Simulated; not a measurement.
Correlation energies from several functionals, in hartree. Species: Br24+ [Ne] 3s1; Xe3+ [Kr] 4d10 5s2 5p3; Rn3+ [Hg] 6p3; Am [Rn] 5f7 7s2; No2+ [Rn] 5f14. All-electron calculation, non-relativistic Kohn-Sham, LDA (Slater exchange, Perdew-Wang correlation), spin-polarised, spherical densities, point nucleus. Program: a radial shooting solver on a logarithmic mesh with Libxc functionals. Every spin shell is full or empty, so the densities are truly spherical. Functionals are evaluated on that one density, not self-consistently.

| functional | Br24+ | Xe3+ | Rn3+ | Am | No2+ |
|---|---|---|---|---|---|
| PW92 | -1.2472 | -5.0069 | -8.8252 | -10.017 | -10.912 |
| Chachiyo | -1.2357 | -4.9420 | -8.7311 | -9.9057 | -10.803 |
| PBEsol | -0.54259 | -3.1525 | -5.8121 | -6.6656 | -7.3216 |
| OP (B88) | -0.51820 | -2.5480 | -4.4645 | -5.0648 | -5.5389 |
| revTPSS | -0.46014 | -2.8172 | -5.2313 | -6.0174 | -6.6229 |
| SCAN | -0.45680 | -2.7845 | -5.2248 | -6.0435 | -6.6455 |
| B95 | -0.67137 | -3.4286 | -6.4843 | -7.4564 | -8.2394 |
| Tao-Mo | -0.41546 | -2.6943 | -5.0820 | -5.8548 | -6.4657 |

Time and hardware: 5 timed runs behind this took 0.07 to 0.25 s of wall time each (median 0.21 s), on one thread (processor not recorded).
